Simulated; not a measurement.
C₂H₇BSi, SMILES `B1C[SiH2]C1`, relaxed with RKS PBE0-D4/def2-TZVP from a PBE-D4/def2-SVP geometry. The force threshold is 0.005 eV/Å; the program also tests the step.

Charge 0, multiplicity 1.

Start:

```xyz
11

B    -0.444   -0.024    1.056
C     0.240    1.236    0.425
Si   -0.011    0.055   -1.095
C     0.078   -1.292    0.299
H    -1.545    0.020    1.580
H     1.349    1.269    0.470
H    -0.194    2.245    0.525
H    -1.308    0.175   -1.838
H     1.141    0.030   -2.058
H    -0.481   -2.243    0.302
H     1.174   -1.471    0.334
```

```json
{"step": "1", "energy (eV)": "-10735.9704", "largest force (eV/Å)": "0.512", "largest move (Å)": "0.000"}
{"step": "2", "energy (eV)": "-10736.0101", "largest force (eV/Å)": "0.204", "largest move (Å)": "0.027"}
{"step": "3", "energy (eV)": "-10736.0153", "largest force (eV/Å)": "0.064", "largest move (Å)": "0.011"}
{"step": "4", "energy (eV)": "-10736.0155", "largest force (eV/Å)": "0.014", "largest move (Å)": "0.003"}
{"step": "5", "energy (eV)": "-10736.0155", "largest force (eV/Å)": "0.008", "largest move (Å)": "0.002"}
{"step": "6", "energy (eV)": "-10736.0156", "largest force (eV/Å)": "0.009", "largest move (Å)": "0.003"}
{"step": "7", "energy (eV)": "-10736.0156", "largest force (eV/Å)": "0.009", "largest move (Å)": "0.003"}
{"step": "8", "energy (eV)": "-10736.0156", "largest force (eV/Å)": "0.001", "largest move (Å)": "0.001"}
```

End:

```xyz
11

B    -0.447   -0.024    1.050
C     0.233    1.221    0.412
Si   -0.001    0.054   -1.085
C     0.074   -1.276    0.288
H    -1.516    0.018    1.589
H     1.326    1.252    0.475
H    -0.192    2.215    0.508
H    -1.285    0.173   -1.818
H     1.129    0.030   -2.046
H    -0.475   -2.212    0.288
H     1.153   -1.451    0.340
```

It took 42 s on 2 threads of an Arm Neoverse V1 on a shared host, with 0.37 GiB of host memory at the peak.
